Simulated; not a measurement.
Reactions of CH8B2OSi (`BC[SiH2]BO`).

Gas-phase electronic energies from the program, PBE0-D4/def2-TZVP geometries. CCSD(T)/CBS is the MP2 limit (def2-TZVPP, def2-QZVPP) plus CCSD(T) − MP2 in def2-TZVPP, frozen cores. This one scheme is used for every species, atoms too. DFT in def2-TZVPP. No spin–orbit coupling; open shells (•) take unrestricted orbitals. Spin–orbit coupling would lower the free atoms: a little for B, C, O, Si. def2 core potentials past Kr. For Sb, Sn outer-core shells are correlated without core-valence functions, so the limit isn't a true one: a few kJ/mol of doubt a bond, and 10 to 20 or more in all where bonds break to atoms. Scalar relativity is left out up to krypton. One conformer a species, not always the lowest.

```tsv
reaction	CCSD(T)/CBS(def2) (eV)
`BC[SiH2]BO` + `NC(F)S` → `BNC(F)S` + `C[SiH2]BO`	-1.20
`BC[SiH2]BO` + CH₄ → `C[SiH2]BO` + `BC`	?
`BC[SiH2]BO` + `[SiH3]S` → `BS[SiH3]` + `C[SiH2]BO`	-0.74
`BC[SiH2]BO` + `[AlH3]` → `OB[SiH2][AlH2]` + `BC`	0.00
`BC[SiH2]BO` + `C=CN[SiH3]` → `BN([SiH3])C=C` + `C[SiH2]BO`	-1.20
`BC[SiH2]BO` + `[OH][SnH3]` → `OB[O][SnH3]` + `BC[SiH3]`	?
`BC[SiH2]BO` → 2 B• + C• + 8 H• + O• + Si•	?
`BC[SiH2]BO` + `[SH][SbH2]` → `O[BH][SbH2]` + `BC[SiH2]S`	-0.43
`BC[SiH2]BO` + `[NH2][AlH2]` → `BC[SiH2][NH][AlH2]` + `BO`	-0.83
`BC[SiH2]BO` + `[CH3][ZnH]` → `BC[CH2][ZnH]` + `OB[SiH3]`	0.84
```

(1) Fill in the missing values. (Estimate.)

Largest T1 diagnostic: 0.015, for `OB[SiH2][AlH2]`.

Answers

(1) Computed: `BC[SiH2]BO` + CH₄ → `C[SiH2]BO` + `BC`: +0.26 eV; `BC[SiH2]BO` + `[OH][SnH3]` → `OB[O][SnH3]` + `BC[SiH3]`: -1.85 eV; `BC[SiH2]BO` → 2 B• + C• + 8 H• + O• + Si•: +48.43 eV.

Wall-clock times of runs on species here (4 to 14 atoms): PBE0-D4/def2-TZVPP single point (24 runs), 0.25 to 4.7 s each on 2 to 4 threads, plus one NVIDIA H100 GPU for one of the runs; PBE0-D4/def2-TZVP vibrational analysis (19 runs), 1.7 s to 3.4 min each on 2 to 4 threads, plus one NVIDIA H100 GPU for 2 of the runs. They ran on various AMD EPYC and Arm Neoverse processors (where recorded). Some hosts and some GPUs were shared, so the times are rough. The program was a development build.
